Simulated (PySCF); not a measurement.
Isomers of C6H9NSi.

All values: CAM-B3LYP/def2-SVPD (PySCF) at GFN2-xTB geometries, gas phase, one conformer each. Core orbitals are frozen in the response; Δα² is half the sum of the squared differences of the principal polarisabilities.

Problem. Rank by dipole moment, highest first.
A. `[N:1]#[C:2][CH2:3][C@@H:4]1[CH:5]=[CH:6][CH2:7][SiH2:8]1` with C2–C3–C4–C5 -64°
B. `[CH2:1]=[CH:2][Si@H:3]1[CH2:4][C@@H:5]([C:6]#[N:7])[CH2:8]1` with C1–C2–Si3–C4 -43°
C. `[H]/[N:4]=[C:3](\[CH:2]=[CH2:1])[CH2:5][C:6]#[C:7][SiH3:8]` with C1–C2–C3–N4 -19°, C2–C3–C5–C6 60°
D. `[SiH3:1][NH:2][c:3]1[cH:4][cH:5][cH:6][cH:7][cH:8]1` with Si1–N2–C3–C4 180°

Solution. A (4.38 D), B (3.88 D), C (2.21 D), D (1.05 D).

Problem. Rank by HOMO energy, lowest first.
A. `[CH2:1]=[CH:2][Si@H:3]1[CH2:4][C@@H:5]([C:6]#[N:7])[CH2:8]1` with C1–C2–Si3–C4 -43°
B. `[SiH3:1][NH:2][c:3]1[cH:4][cH:5][cH:6][cH:7][cH:8]1` with Si1–N2–C3–C4 180°
C. `[NH2:1][SiH2:2][C:3]1=[CH:4][C@@H:5]2[CH:6]=[CH:7][C@H:8]12` with H–N1–Si2–C3 -45° and 178°, N1–Si2–C3–C4 -5°
D. `[CH2:1]=[C:2]([C:3]#[N:4])[C@@H:5]1[SiH2:6][C@@H:7]1[CH3:8]` with C1–C2–C5–Si6 -147°
E. `[H]/[N:4]=[C:3](\[CH:2]=[CH2:1])[CH2:5][C:6]#[C:7][SiH3:8]` with C1–C2–C3–N4 -19°, C2–C3–C5–C6 60°

Solution. A (-9.22 eV), E (-8.88 eV), C (-8.25 eV), D (-8.07 eV), B (-7.19 eV).

All values together:

```tsv
SMILES	μ (D)	HOMO (eV)	LUMO (eV)	α (Å³)	Δα (Å³)
N[SiH2]C1=C[C@@H]2C=C[C@H]12	0.93	-8.25	0.48	14.02	4.37
N#CC[C@@H]1C=CC[SiH2]1	4.38	-8.85	0.83	14.06	5.76
C=C[Si@H]1C[C@@H](C#N)C1	3.88	-9.22	-0.04	13.93	4.10
C=C(C#N)[C@@H]1[SiH2][C@@H]1C	3.74	-8.07	-0.23	15.14	4.44
[SiH3]Nc1ccccc1	1.05	-7.19	0.91	15.34	9.18
[H]/N=C(\C=C)CC#C[SiH3]	2.21	-8.88	-0.43	15.72	7.24
```

Conformers: `[NH2:1][SiH2:2][C:3]1=[CH:4][C@@H:5]2[CH:6]=[CH:7][C@H:8]12` with H–N1–Si2–C3 -45° and 178°, N1–Si2–C3–C4 -5°; `[N:1]#[C:2][CH2:3][C@@H:4]1[CH:5]=[CH:6][CH2:7][SiH2:8]1` with C2–C3–C4–C5 -64°; `[CH2:1]=[CH:2][Si@H:3]1[CH2:4][C@@H:5]([C:6]#[N:7])[CH2:8]1` with C1–C2–Si3–C4 -43°; `[CH2:1]=[C:2]([C:3]#[N:4])[C@@H:5]1[SiH2:6][C@@H:7]1[CH3:8]` with C1–C2–C5–Si6 -147°; `[SiH3:1][NH:2][c:3]1[cH:4][cH:5][cH:6][cH:7][cH:8]1` with Si1–N2–C3–C4 180°; `[H]/[N:4]=[C:3](\[CH:2]=[CH2:1])[CH2:5][C:6]#[C:7][SiH3:8]` with C1–C2–C3–N4 -19°, C2–C3–C5–C6 60°.

Run times: 6 timed runs behind this (TDDFT CAM-B3LYP/def2-SVPD; inputs of 17 atoms) took 66 s to 2.2 min of wall time each (median 1.8 min), on one thread of Arm Neoverse N1 or Arm Neoverse V1 (where recorded). Some hosts were shared with other jobs, which can slow a run.
